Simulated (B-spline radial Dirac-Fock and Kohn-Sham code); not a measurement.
## Md²⁺ 4f7/2: cross section and angular parameters

System: Md²⁺, configuration 1s2 2s2 2p6 3s2 3p6 3d10 4s2 4p6 4d10 4f14 5s2 5p6 5d10 5f13 6s2 6p6; threshold 622.2 eV (orbital energy of the model). Model: Dirac-Hartree-Slater photoionisation with a Latter tail; cross sections with all multipoles, angular parameters from the dipole term and its interference with E2. Program: a B-spline atomic structure program.

For linearly polarised light dσ/dΩ = σ/(4π) [1 + β P₂(cos θ) + (δ + γ cos²θ) sin θ cos φ], with θ from the polarisation vector and φ the angle between the beam and the projection of the electron momentum on the plane normal to the polarisation.

```
hν (eV)  σ (kb)      β       γ       δ
    633    57.6  0.035   0.087  -0.017
    665     179  1.689   0.134  -0.004
    723    1410  0.928   0.016   0.000
    800    2100  0.436  -0.016  -0.002
    822    2070  0.395  -0.022  -0.003
   1330     819  0.703  -0.075   0.018
   2000     280  0.957   0.031   0.058
   2090     247  0.975   0.052   0.063
   2810     102  1.050   0.240   0.095
   3920       ?      ?       ?       ?
   4000    32.2  1.063   0.552   0.141
   4280    25.6  1.057   0.619   0.151
   5960    7.98  1.005   0.973   0.210
   6510    5.78  0.986   1.072   0.229
   7880    2.83  0.937   1.288   0.275
   8220    2.41  0.926   1.335   0.287
  11900   0.565  0.815   1.738   0.407
```

Task: Give the values at 3920 eV.

Result: σ = 34.5 kb, β = 1.064, γ = 0.532, δ = 0.138.

Values without a named source are computed, but for edge energies of neutral atoms, which are taken from tables.
